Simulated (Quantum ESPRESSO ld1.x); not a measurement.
The lawrencium ion Lr3+, 100 electrons, occupied as [Rn] 5f14 (the NIST ground configuration). All-electron calculation, Dirac Kohn-Sham, revPBE, spin-unpolarised, spherical densities, point nucleus. Program: ld1.x of Quantum ESPRESSO 7.5.

Radial electron density D(r) = 4 pi r^2 rho(r):

r (bohr)  D(r) (e/bohr)
0.001824          83.72
0.002433          107.8
0.003271          133.7
0.004397          156.7
0.005865          170.6
0.007886          171.4
0.0106            159.9
0.01414           148.5
0.01901           154.8
0.02556           183.1
0.03409           204.6
0.04583           189.7
0.06113           167.6
0.08219           189.2
0.1105            200.2
0.1474            150.6
0.1982            141.4
0.2664            149.9
0.3553            89.84
0.4777            57.19
0.6423            54.32
0.8566            36.55
1.152             20.66
1.536             10.02
2.065             3.010
2.777            0.4715
3.703           0.03516
4.979         0.0007926

D(r) has 5 maxima, at r = 0.00688, 0.0355, 0.100, 0.242, 0.547 bohr, and minima at 0.0153, 0.0621, 0.176, 0.501 bohr, inside which lie 2.16, 10.69, 30.37, 64.10 electrons.

Cost: the calculation behind this took 1.7 s of wall time on one thread (processor not recorded).
